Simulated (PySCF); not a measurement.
Positional isomers: butadiene methoxy. Gas-phase values, no solvent. One relaxed conformer stands for each flexible species; it need not be the lowest. Strings in code marks are SMILES.

Level of theory: B3LYP-D3(BJ)/def2-TZVP run with PySCF 2.14.0. All candidates: neutral, multiplicity 1. B3LYP has the VWN-RPA correlation part, as in Gaussian. Delta-SCF ions had no search for a lower state. Excitations are Tamm–Dancoff values on a coarser integration grid. The basis has no diffuse functions, so Rydberg states are missing or too high.

```yaml
S1 excitation (TDA): 5.88 eV
vertical ionisation energy (Delta-SCF): 7.96 eV
brightest of the four lowest singlets (TDA): 5.88 eV
```

Identify which member has these values.
A. `C=C/C=C\OC` (C–C–C–C torsion -180°, C–C–O–C torsion 180°)
B. `C=C/C=C/OC` (C–C–C–C torsion -180°, C–C–O–C torsion 0°)
C. `C=CC(=C)OC` (C–C–C–O torsion 0°, C–C–O–C torsion 0°)

B, `C=C/C=C/OC` (C–C–C–C torsion -180°, C–C–O–C torsion 0°). The others give `C=CC(=C)OC` (C–C–C–O torsion 0°, C–C–O–C torsion 0°): 5.67 eV, 8.39 eV, 6.68 eV; `C=C/C=C\OC` (C–C–C–C torsion -180°, C–C–O–C torsion 180°): 5.51 eV, 7.84 eV, 5.51 eV
